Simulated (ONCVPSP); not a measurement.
## Cutoff test, caesium (Cs), ONCV

```json
{
  "Element": "caesium",
  "Generator": "ONCVPSP 4.0.1",
  "Type": "optimised norm-conserving Vanderbilt (ONCV)",
  "Functional": "PBE",
  "Relativity": "scalar-relativistic",
  "Frozen core": "[Kr] 4d10",
  "Valence charge": "9",
  "Reference configuration": "5s2 5p6 6s1",
  "Partial waves": "5s+6s: rc 3.15 bohr, ncon 3, nbas 6, qcut 3.4 1/bohr, 2 projectors; 5p: rc 2.40 bohr, ncon 4, nbas 8, qcut 5.2 1/bohr, 3 projectors, debl 3.2 Ha; d scattering state at 0.05 Ha: rc 3.22 bohr, ncon 3, nbas 8, qcut 3 1/bohr, 2 projectors, debl 1.1 Ha",
  "Local potential": "polynomial inside 1.80 bohr (lpopt 5, dvloc0 0 Ha)",
  "Core correction": "none"
}
```

Task: For each optimised wave give the share of its norm inside rc, the residual kinetic energy above qcut (Ha) and the cutoffs (Ha) for errors of 10, 1, 0.1 and 0.01 mHa per electron.

Result:

```csv
wave,norm inside rc,residual KE,10 mHa,1 mHa,0.1 mHa,0.01 mHa
5s,0.978,3.0e-06,1.5,2.3,3.4,5.2
6s,0.075,6.5e-06,1.1,1.8,4.0,5.6
5p,0.708,4.5e-06,4.5,8.8,11.0,13.1
p projector 2,0.133,1.7e-04,8.1,11.3,15.1,42.5
p projector 3,0.111,1.6e-03,12.1,14.1,29.6,50.0
d projector 1,0.574,1.8e-04,2.7,3.8,5.6,22.6
d projector 2,0.197,2.3e-03,3.7,5.3,12.8,29.6
```

The occupied waves need 8.8 Ha and 11 Ha for 1 and 0.1 mHa. Note: ghosts flagged at negative energy: d at -4596.2 eV; GHOST(+) flagged for s at 27.3 eV, p at 282.6 eV. A true bound ghost makes a file unfit for plane-wave use.

Timing: the ONCVPSP run behind this took 5.2 s (wall time) on one thread (processor not recorded).
